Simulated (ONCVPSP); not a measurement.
**LDA (Perdew-Wang 92) ONCV dataset for Ce, scalar-relativistic all-electron reference.**

ONCVPSP 4.0.1 input, shortened (lines: element, Z, core and valence counts, functional; n l f; lmax; l rc ep ncon nbas qcut; lloc lpopt rc5 dvloc0; l nproj debl; icmod fcfact rcfact), LDA (Perdew-Wang 92), scalar-relativistic:

```
  Ce 58.00    9    5  -001012      upf
    1    0    2.00
    2    0    2.00
    2    1    6.00
    3    0    2.00
    3    1    6.00
    3    2   10.00
    4    0    2.00
    4    1    6.00
    4    2   10.00
    4    3    1.00
    5    0    2.00
    5    1    6.00
    5    2    1.00
    6    0    1.50
    3
    0    2.80    0.00    5    8    3.30
    1    2.80    0.00    4    7    4.00
    2    4.00    0.00    4    8    3.90
    3    0.90    0.00    4    8   14.40
    4    4    0.60    0.00
    0    3    2.20
    1    1    1.10
    2    2    1.50
    3    2    1.20
    3    4.25    1.30
```

All-electron outer shells of the reference configuration (LDA (PZ), scalar-relativistic, ld1.x):

```csv
shell,level (eV),outermost node (bohr),outermost maximum (bohr)
4d,-113.30,0.31,0.66
5s,-43.58,0.75,1.37
5p,-26.15,0.81,1.53
4f,-8.47,–,0.71
6s,-6.25,1.81,3.59
5d,-5.86,0.92,2.18
```

Problem. Estimate the cutoffs (Ha) at which the residual kinetic energy of the hardest occupied pseudo-wave falls to 1 and 0.1 mHa per electron.

Solution. 203 Ha and 334 Ha.

Problem. What does a ghost test show?

Solution. Ghosts flagged at negative energy: s at -375.5 eV, p at -321.7 eV, d at -114.8 eV; GHOST(+) flagged for s at 150.0 eV. A true bound ghost makes a file unfit for plane-wave use.

Problem. Which valence shell sets the plane-wave cutoff?

Solution. 4f: 203 Ha for 1 mHa per electron, against 5 Ha for 5p.

Its largest configuration-test error is -8.9 meV (4f1 5s2 5p6 5d1 6s0). 1 of 4 tests not solved or not reliable.

Time and hardware: the ONCVPSP run behind this needed 4.9 s of wall time on one thread (processor not recorded).
